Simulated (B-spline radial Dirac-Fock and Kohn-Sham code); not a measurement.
The Rb-like isoelectronic sequence (37 electrons), Z = 83 to 91

Level of theory: Dirac-Fock ΔSCF + Breit + QED; an atomic code on a B-spline grid. Binding energies in eV, tabulated ground configurations ([Kr] 4d1 throughout). The model has no electron correlation.

```
  ion   3p1/2   3d3/2      4s   4p3/2  outermost level  NIST ionisation energy
Bi⁴⁶⁺  5951.3  4940.4  2889.0  2577.2      2363.9 (4d)                2385 ± 4
Po⁴⁷⁺  6173.3  5120.6  3002.0  2675.5      2456.9 (4d)                2480 ± 4
At⁴⁸⁺  6400.5  5304.1  3117.5  2775.6      2551.7 (4d)                2576 ± 4
Rn⁴⁹⁺  6632.8  5491.0  3235.5  2877.5      2648.3 (4d)                2674 ± 4
Fr⁵⁰⁺  6870.4  5681.1  3356.2  2981.4      2746.7 (4d)                2774 ± 4
Ra⁵¹⁺  7113.5  5874.6  3479.5  3087.1      2846.9 (4d)                2876 ± 4
Ac⁵²⁺  7362.1  6071.4  3605.5  3194.7      2948.8 (4d)                2980 ± 4
Th⁵³⁺       ?       ?       ?       ?                ?                       ?
Pa⁵⁴⁺  7876.2  6475.0  3865.8  3415.5      3158.1 (4d)                3193 ± 5
```

Task: Fill in the row of Th⁵³⁺.

Result: 3p1/2 7616.3, 3d3/2 6271.6, 4s 3734.2, 4p3/2 3304.1, outermost 3052.5 (4d), NIST 3086 ± 5 eV.

NIST's values are for the lowest levels; a dash marks a value that is missing or belongs to another shell. Their kind here: theoretical. Where a p, d or f shell is open in either ion the computed value averages over both j values and all terms, while the table refers to the lowest levels; that difference holds spin-orbit splitting (largest in heavy or highly charged ions), term energies where several electrons share open shells, and correlation, and it can reach 10 % or more.
